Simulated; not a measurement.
Question: Species: No41+. Configuration: [Kr] 4d10 4f14 5s1 (the NIST ground configuration). All-electron calculation, Dirac Kohn-Sham, PBE, spin-unpolarised, spherical densities, finite nucleus; Fermi nuclear charge, rms radius 5.9 fm (estimated from 0.836 A^(1/3) + 0.57 fm). Program: a radial shooting solver on a logarithmic mesh with Libxc functionals. Some entries of the table are withheld. Estimate them.

orbital,occ.,eigenvalue (eV),<1/r> (bohr^-1),<r^2> (bohr^2)
1s1/2,2,-150979.9,149.4,0.0001929
2s1/2,2,-30563.24,38.81,0.002787
2p1/2,2,-29683.33,(1),0.001864
2p3/2,4,-23190.03,(2),0.003015
3s1/2,2,-9016.691,(3),0.01808
3p1/2,2,-8603.171,13.89,(4)
3p3/2,4,-7059.726,10.37,(5)
3d3/2,4,-6412.112,10.28,0.01622
3d5/2,6,-6119.323,9.655,0.01776
4s1/2,2,-3425.053,(6),0.08056
4p1/2,2,(7),5.957,0.07887
4p3/2,4,(8),4.764,0.1022
4d3/2,4,(9),4.607,0.09758
4d5/2,6,(10),4.391,0.1042
4f5/2,6,-2008.593,4.182,0.08974
4f7/2,8,-1985.775,4.101,0.09255
5s1/2,1,-1729.004,3.055,0.2779

Answer: 
(1) 2p1/2 <1/r> (bohr^-1): 38.93
(2) 2p3/2 <1/r> (bohr^-1): 25.73
(3) 3s1/2 <1/r> (bohr^-1): 13.95
(4) 3p1/2 <r^2> (bohr^2): 0.01601
(5) 3p3/2 <r^2> (bohr^2): 0.02195
(6) 4s1/2 <1/r> (bohr^-1): 6.052
(7) 4p1/2 eigenvalue (eV): -3229.971
(8) 4p3/2 eigenvalue (eV): -2794.164
(9) 4d3/2 eigenvalue (eV): -2487.444
(10) 4d5/2 eigenvalue (eV): -2409.203

The calculation behind this needed 0.16 s of wall time on one thread (processor not recorded).
